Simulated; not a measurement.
Species: SiF₂, charge 0, singlet. SiF2 (SMILES F[Si]F).
B3LYP-D3(BJ)/def2-TZVP minimum from the program:
```
Si
F 1 1.6090
F 1 1.6090 2 100.76
```

Atomisation energy term by term, kcal/mol (programs: the program). UHF or UKS for unpaired electrons; spin-orbit terms are left out. Cores are frozen in correlated methods. Rows without X2C or -DK are non-relativistic. CBS(X,Y): correlation extrapolated as X^-3, Hartree-Fock from the larger set (Q,5: extrapolated as (X+1)exp(-9√X)). A bracket is a step between two methods taken in the basis named. '+ core + X2C': CCSD(T) terms for core correlation (cc-pwCVTZ, 1s frozen past Ne) and scalar relativity (cc-pVTZ-DK). The restricted determinant of F2Si (F[Si]F, singlet) is unstable towards broken spin symmetry in at least one set run.

| term | basis | kcal/mol |
|---|---|---|
| Hartree-Fock | CBS(cc-pV(Q+d)Z,cc-pV(5+d)Z) | 213.36 |
| CCSD correlation | CBS(cc-pV(Q+d)Z,cc-pV(5+d)Z) | 79.14 |
| (T) | CBS(cc-pV(Q+d)Z,cc-pV(5+d)Z) | 6.94 |
| CCSDT(Q) - CCSD(T) | cc-pV(T+d)Z | -0.12 |
| core correlation | cc-pwCVTZ | 0.46 |
| scalar relativity | X2C, cc-pVTZ-DK | -0.58 |
| minus zero-point energy | B3LYP-D3(BJ)/def2-TZVP, harmonic | -2.89 |
| sum: D0 |  | 296.3 |

The step beyond CCSD(T) by other levels: CCSDT(Q) in cc-pV(D+d)Z 0.52 kcal/mol.
